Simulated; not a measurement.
Compare A (`C/C=C/[SiH2]N`) with its isomer B (`C/C=N\[SiH2]C`).

Isolated molecules relaxed with PBE0-D4/def2-TZVP; ΔE leaves out vibrations. CBS: MP2 limit from def2 TZ/QZ plus the TZ coupled-cluster correction, frozen cores. Double bonds are as drawn, so ΔE can hold a change between cis and trans. DFT in def2-TZVPP. Each species was taken in one conformer, which may not be the lowest.

Problem. Which is lower in electronic energy at CCSD(T)/CBS, and by how much? (Best estimate.)

Solution. The calculation gave: A, by 5.5 kcal/mol.

Problem. Give E(B) − E(A) in kcal/mol with MP2/def2-TZVPP, PBE0-D4, BLYP-D4, ωB97M-V, B2PLYP, CCSD(T)/def2-TZVPP, CCSD(T)/def2-SVP. (Best estimate.)

Solution. The calculation gave: MP2/def2-TZVPP 5.2, PBE0-D4 3.8, BLYP-D4 2.1, ωB97M-V 4.3, B2PLYP 4.0, CCSD(T)/def2-TZVPP 4.6, CCSD(T)/def2-SVP 2.0. None reverses the order clearly.

Problem. Does the order hold for the free energy at 298.15 K (harmonic terms from PBE0-D4)? (Best estimate.)

Solution. The program gave: Yes: G(B) − G(A) = +4.5 kcal/mol, for one conformer each. Modes under 60 cm⁻¹, often nearly free rotors, make the harmonic entropy too high.

Largest T1 diagnostic: 0.012.

From PBE to PBE0 (25 % exact exchange), in def2-TZVPP and without D4, E(B) − E(A) moves by +1.2 kcal/mol. Leaving LDA and LC-ωPBE aside and taking each functional with its dispersion term where it has one, the values, not all of them listed here, spread over 2.8 kcal/mol, from revPBE-D4 to PBE-QIDH. LDA lies +1.2 kcal/mol from PBE without D4.

Wall times of runs on species here (14 atoms): revPBE-D4/def2-TZVPP single point (2 runs), 2.6 s each; PBE-D4/def2-TZVPP single point (2 runs), 3.2 s each; PBE0-D4/def2-TZVPP single point (2 runs), 3.6 to 3.8 s each; B97M-V/def2-TZVPP single point (2 runs), 12 to 13 s each; PBE0-D4/def2-TZVP relaxation (2 runs), 33 to 37 s each; CCSD(T)/def2-TZVPP single point (2 runs), 5 to 5.1 min each. They ran on 4 threads of Arm Neoverse V1. The hosts were shared with other jobs. The program was a development build.
